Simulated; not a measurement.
Species: the nobelium ion No3+. Configuration: [Rn] 5f13 (the NIST ground configuration).

All-electron calculation, scalar-relativistic Kohn-Sham, PBEsol, spin-unpolarised, spherical densities, finite nucleus; Fermi nuclear charge, rms radius 5.9 fm (estimated from 0.836 A^(1/3) + 0.57 fm). Program: a radial shooting solver on a logarithmic mesh with Libxc functionals.

Energy parts (hartree):
| part | energy |
|---|---|
| total | -36531.5153 |
| kinetic | 45138.1733 |
| electron-nucleus | -94399.7812 |
| Hartree | 13292.3843 |
| exchange-correlation | -562.2916 |

Orbitals (lengths in bohr, moments of r in powers of bohr; <r^-3> diverges for s and p1/2):
orbital  occ.  eigenvalue (hartree)  <r^-3>
1s          2             -5509.580       -
2s          2             -1074.397       -
2p          6             -855.7111   74690
3s          2             -280.6509       -
3p          6             -221.3261   18880
3d         10             -177.8504    1885
4s          2             -76.33730       -
4p          6             -57.04516    5239
4d         10             -40.47961   486.2
4f         14             -23.93916   112.7
5s          2             -18.52448       -
5p          6             -12.28815    1380
5d         10              -6.55498   108.1
6s          2              -3.46056       -
6p          6              -2.01109   212.1
5f         13              -1.34995   13.88
7s          0              -0.91878       -
6d          0              -0.86715   8.224

The highest occupied level is 5f at -36.734 eV. The density falls to 0.001 e/bohr^3 at r = 3.24 bohr. For comparison, the ionisation energy in NIST's Atomic Spectra Database is 41.5 eV (semi-empirical). In exact Kohn-Sham theory the highest level is minus the ionisation energy, but local and semilocal functionals leave it too shallow, through self-interaction and a potential that decays too fast; potentials with the right tail come closer.

Beside tabulated values, note that spin-unpolarised runs miss the spin-polarisation part of the exchange energy of open shells, and scalar-relativistic runs lack spin-orbit coupling.

Time and hardware: the calculation behind this took 0.21 s of wall time on one thread (processor not recorded).
